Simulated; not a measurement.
The helium ion He+, 1 electrons, occupied as 2p1 (not the ground configuration).

Method: scalar-relativistic Kohn-Sham, B86b exchange with PBE correlation, spin-polarised, spherical densities, point nucleus; open shells are filled with parallel spins first; computed with a radial shooting solver on a logarithmic mesh with Libxc functionals.

Energy parts (hartree):
total: -0.50362
kinetic: 0.49833
electron-nucleus: -0.99821
Hartree: 0.18192
exchange-correlation: -0.18566

Orbitals (lengths in bohr, moments of r in powers of bohr; r(90%) holds 90 % of the orbital's charge):
orbital,occ.,eigenvalue (hartree),r(90%)
1s up,0,-1.76066,1.40
2p up,1,-0.37438,3.99

The highest occupied level is 2p up at -10.187 eV. The configuration is held as typed, so some empty levels lie below it. Summed over all electrons, <r^2> = 7.496 bohr^2, which gives a Langevin (diamagnetic) susceptibility term of -5.94 x 10^-6 cm^3/mol.

Run time: the run behind this needed 0.04 s on one thread (processor not recorded).
